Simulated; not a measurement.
## What each rung costs, and what it gives

Saddle point of CH$_{7}$NSSi, closed shell (CH₇NSSi ([CH3][SiH]([NH2])[SH]) → CH₅NSi ([CH3][SiH][NH]) + H₂S; bonds formed: S2–H4; bonds broken: Si1–S2, N3–H4), PBE0-D4/def2-TZVP structure:

Si1  (0.676, 0.278, 0.279)
S2  (0.256, -0.890, -1.978)
N3  (0.390, 1.703, -0.438)
H4  (0.112, 0.524, -1.783)
H5  (2.009, -0.289, 0.644)
C6  (-0.676, -0.525, 1.259)
H7  (-1.042, -1.131, -1.731)
H8  (1.129, 2.347, -0.679)
H9  (-0.582, -1.612, 1.273)
H10  (-0.619, -0.165, 2.291)
H11  (-1.653, -0.241, 0.863)
(Å)

Barriers are electronic and count from the start structure reached by relaxing down the imaginary mode.

Computed with an electronic-structure code (basis: as named in each row); correlated methods freeze the cores. B3LYP uses VWN-RPA correlation. Extrapolation: Hartree–Fock as exp(−7.88 √X), correlation as X^−2.97.

Times are rough, for one single point on 4 threads of a shared host (Arm Neoverse V2).

The estimate by CCSD(T) at an estimated basis limit (MP2 extrapolated from triple and quadruple zeta, plus CCSD(T) − MP2 in triple zeta) is 285.1 kJ/mol.

| method | basis | time (s) | barrier (kJ/mol) | method less estimate |
| --- | --- | --- | --- | --- |
| HF | STO-3G | under 1 | 517.7 | 232.6 |
| PBE-D4 | STO-3G | under 1 | 327.5 | 42.4 |
| SPW92 | def2-SVP | under 1 | 245.1 | -40.0 |
| B3LYP-D4 | 6-31G | under 1 | 314.8 | 29.7 |
| PBE-D4 | def2-SVP | under 1 | 249.4 | -35.7 |
| PBE0-D4 | def2-SVP | under 1 | 279.2 | -5.9 |
| SPW92 | def2-TZVPP | under 1 | 246.6 | -38.5 |
| PBE-D4 | def2-TZVPP | 1 | 250.9 | -34.2 |
| BLYP-D4 | def2-TZVPP | 2 | 250.1 | -35.0 |
| B3LYP-D4 | def2-TZVPP | 2 | 273.5 | -11.6 |
| BHLYP-D4 | def2-TZVPP | 2 | 303.4 | 18.3 |
| PBE0-D4 | def2-TZVPP | 2 | 278.4 | -6.7 |
| CAM-B3LYP-D4 | def2-TZVPP | 2 | 287.0 | 1.9 |
| CCSD(T) | def2-SVP | 2 | 286.6 | 1.5 |
| wB97M-V | def2-SVP | 3 | 283.9 | -1.2 |
| r2SCAN-D4 | def2-TZVPP | 3 | 270.7 | -14.4 |
| r2SCAN0-D4 | def2-TZVPP | 3 | 289.1 | 4.0 |
| B2PLYP | def2-TZVPP | 4 | 279.0 | -6.1 |
| RPA on PBE | def2-TZVPP | 4 | 275.9 | -9.2 |
| PBE-QIDH | def2-TZVPP | 4 | 292.3 | 7.2 |
| wB97X-V | def2-TZVPP | 6 | 292.7 | 7.6 |
| wB97M-V | def2-TZVPP | 6 | 284.1 | -1.0 |
| B97M-V | def2-TZVPP | 6 | 280.5 | -4.6 |
| MP2 | def2-QZVPP | 14 | 281.4 | -3.7 |
| CCSD(T) | def2-TZVPP | 70 | 284.6 | -0.5 |

All methods are single points on the PBE0-D4 structures.

The T1 diagnostic stays at or below 0.016.

Labels in which every atom is bracketed show which atoms are joined, not bond orders.
